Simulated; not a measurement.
Relative stability

The two ends of one reaction step of C2H9NSi, closed shell (PBE0-D4/def2-TZVP).

A:

```
13
angstrom
Si -1.8390 0.4987 1.1064
C 1.0843 -0.8718 0.1136
C 1.1449 -0.2327 -1.2616
N -1.8630 1.6502 0.0059
H 1.1095 -0.1174 0.9064
H -1.2997 0.5258 2.4948
H -2.4614 -0.7972 0.7700
H 1.9265 -1.5457 0.2898
H 0.1740 -1.4688 0.2367
H 0.2977 0.4384 -1.4214
H 1.1267 -0.9892 -2.0495
H 2.0608 0.3498 -1.3846
H -1.4614 2.5598 0.1935
```

B:

Si1  (-0.923, 0.124, 0.757)
C2  (0.515, -0.917, 0.166)
C3  (0.883, -0.695, -1.298)
N4  (-0.549, 1.799, 0.586)
H5  (0.196, 2.209, 1.126)
H6  (-1.248, -0.298, 2.156)
H7  (-2.135, -0.105, -0.079)
H8  (1.374, -0.702, 0.814)
H9  (0.265, -1.968, 0.351)
H10  (0.055, -0.965, -1.959)
H11  (1.749, -1.294, -1.593)
H12  (1.119, 0.354, -1.490)
H13  (-1.301, 2.458, 0.465)
(Å)

Computed with an electronic-structure code (basis: def2-TZVPP); correlated methods freeze the cores. B3LYP uses VWN-RPA correlation.

Task: Which structure is lower at CCSD(T), and by how much? (Judge from chemistry; the value comes from the calculation.)

Result: By the calculation: B, by 48.36 kcal/mol (electronic energy, against the other). By their contacts, A is a complex of SiNH₃ ([NH][SiH2]) + C₂H₆ (CC) and B is C₂H₉NSi (CC[SiH2]N).

All methods give the same order:

```csv
method,E(B) − E(A) (kcal/mol)
SPW92,-52.31
PBE-D4,-46.19
BLYP-D4,-41.86
r2SCAN-D4,-49.32
B97M-V,-48.25
PBE0-D4,-51.70
B3LYP-D4,-46.90
r2SCAN0-D4,-53.18
BHLYP-D4,-52.53
CAM-B3LYP-D4,-50.28
wB97X-V,-52.25
wB97M-V,-50.40
B2PLYP,-46.95
PBE-QIDH,-53.46
RPA on PBE,-45.35
HF,-54.00
MP2,-49.10
CCSD,-50.09
CCSD(T),-48.36
```

T1 diagnostic: at most 0.015.

Labels in which every atom is bracketed show which atoms are joined, not bond orders.

For scale, one of the runs: CCSD(T)/def2-TZVPP, 261 basis functions, launched by `dft run in.yaml --threads 4 --pin off --events-out ev --progress --plain --max-ram 9574MiB`. Hardware: 4 CPU threads of an Arm Neoverse V2, shared host. Wall time 120 s; peak host memory 6.2 GiB.
